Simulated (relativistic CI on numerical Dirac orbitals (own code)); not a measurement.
Radial Dirac CI calculation of Ds²⁰⁺.

Command:

```sh
python run_levels.py task.json out
```

Input:

```
atom Ds  Z=110  charge=20  electrons=90
nucleus A=282  rms_radius_fm=6.0522
hamiltonian dirac-coulomb  breit=on  qed=on  c_scale=1
orbitals kli  potential=per-configuration
slater_scale 1
correlation none
mixing on
grid step=0.0125 r_max=12.4
scf mixing=0.4 start=previous max_iterations=30 tolerance=2e-08 node_fill=0.05
configurations
  [Rn] 5f4
end
```

Output:

```
SCF 1: [Rn] 5f4
 iter      energy (Ha)   residual   last orbital (Ha)
    1    -44818.820650   3.94e+00    -12.93768
    2    -44875.608376   1.29e+00    -14.64848
    3    -44887.155605   2.41e-01    -15.69690
    4    -44887.550965   4.28e-02    -15.74330
    5    -44887.555052   1.50e-02    -15.70163
    6    -44887.557374   1.80e-03    -15.66831
    7    -44887.557615   2.37e-04    -15.67188
    8    -44887.557627   4.19e-05    -15.67224
    9    -44887.557622   4.40e-07    -15.67220
   10    -44887.557622   5.22e-07    -15.67220
   11    -44887.557621   1.68e-09    -15.67220
orbital energies (Ha): 5p3/2 -32.1973  5d3/2 -26.5913  5d5/2 -25.4925  6s -19.5294  6p1/2 -17.9529  6p3/2 -15.6722  5f5/2 -18.7161  5f7/2 -18.4491
configuration averages (Ha): Dirac-Coulomb, Breit, QED
  5f4                         -44887.557621   74.185377   53.248991
levels: no., configuration, term, J, E (cm-1), weight
   1 5f4                    5I   4                0.0  0.49
   2 5f4                    3F   2            22438.9  0.35
   3 5f4                    5I   5            41150.1  0.75
   4 5f4                    5I   4            55497.0  0.30
   5 5f4                    5F   1            58446.8  0.64
   6 5f4                    5I   6            59153.4  0.44
   7 5f4                    3K   7            64707.7  0.37
   8 5f4                    3G   3            65244.6  0.42
   9 5f4                    3P   0            65765.8  0.55
  10 5f4                    5G   2            66455.9  0.43
  11 5f4                    3M   8            68274.6  0.29
  12 5f4                    5G   3            69022.8  0.42
  13 5f4                    3P   2            73321.4  0.30
  14 5f4                    3G   5            81936.0  0.26
lowest total energy -44760.867277 Ha
end: converged
```

Against the reference input this run has: start potential previous, iteration limit 30. The reference run ends at -44760.867277 Ha with Breit and QED terms. The change (start potential previous, iteration limit 30) leaves the energy and the levels as they were.

Run time about 0.16 s of CPU on one thread of Neoverse-V1 (shared host).
